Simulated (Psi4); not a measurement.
C6H7, charge +1, singlet, at a GFN2-xTB geometry (a state made from the parent by changing its charge). Base run: Psi4 with M06-2X/3-21G.

Geometry (Å):
```xyz
13

C     -0.0152    -1.2192    -0.2462
C      1.2218    -0.9422    -0.2447
C      1.2934     0.5772    -0.1948
C      0.2465     1.2898     0.1822
C     -1.0792     0.7011     0.5212
C     -1.3186    -0.7174    -0.1437
H      2.1314    -1.5074    -0.2888
H      2.2601     0.9692    -0.4656
H      0.3434     2.3591     0.3202
H     -1.8936     1.3328     0.1618
H     -1.1643     0.6506     1.6118
H     -1.8121    -0.6519    -1.1181
H     -1.9568    -1.2881     0.5349
```
Charge +1, spin multiplicity 1.
All else is at Psi4's defaults (density fitting, Cartesian functions).
Base energy -231.05762 Eh.

Variants of this job, named by their change:

```
change                                        ΔE vs base (mEh)  SCF cycles  grid points  basis functions
--------------------------------------------  ----------------  ----------  -----------  ---------------
base                                                     0.000           9       272585               68
dft_basis_tolerance = 1e-8                               0.000           9       269247               68
df_basis_scf = cc-pvqz-jkfit                             0.049           9       272585               68
e_convergence = 1e-4                                     0.000           9       272585               68
ints_tolerance = 1e-8                                    0.000           9       272585               68
e_convergence = 1e-8                                     0.000          10       272585               68
d_convergence = 1e-4                                     0.000           8       272585               68
dft_pruning_scheme = robust                             -0.009           9       185069               68
diis_max_vecs = 3                                        0.000          12       272585               68
dft_radial_scheme = becke                               -0.001           9       240429               68
guess = sadno                                            0.000          10       272585               68
cholesky_tolerance = 1e-3 (with scf_type cd)             3.283           9       272585               68
dft_nuclear_scheme = becke                               0.012           9       270748               68
```
